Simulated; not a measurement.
The gradient vanishes at this geometry of NH4 (point group D2h).

```xyz
5

N      0.0000     0.0000     0.0000
H      0.9846     0.0000     0.0000
H      0.0000     1.2874     0.0000
H     -0.9846     0.0000     0.0000
H      0.0000    -1.2874     0.0000
```
Charge 0, spin multiplicity 2.

Task: Minimum or saddle, according to Hartree-Fock/def2-TZVP, unrestricted?

Result: Saddle of order 2, 2854i, 1748i cm⁻¹. Modes (cm⁻¹): 2854i, 1748i, 448, 1151, 1286, 1576 (the lowest ones). The lowest imaginary mode moves mainly H3, H5, H4, H2. Stepping along the imaginary modes and relaxing lowers the energy by 86.0 kcal/mol: it ends as separated H3N + H (closest contact H2···H5 4.4 Å), SMILES N.[H], and the point group is then Cs (no bound minimum reached, the pieces drift apart). At the final point <S²> = 0.75. At the first point: The unrestricted determinant is stable, with <S²> = 0.83 (0.75 for a pure doublet). At the end point: Which piece holds the spin is not read from the run. At the end point: Distances between the pieces and their soft modes are only loosely converged.
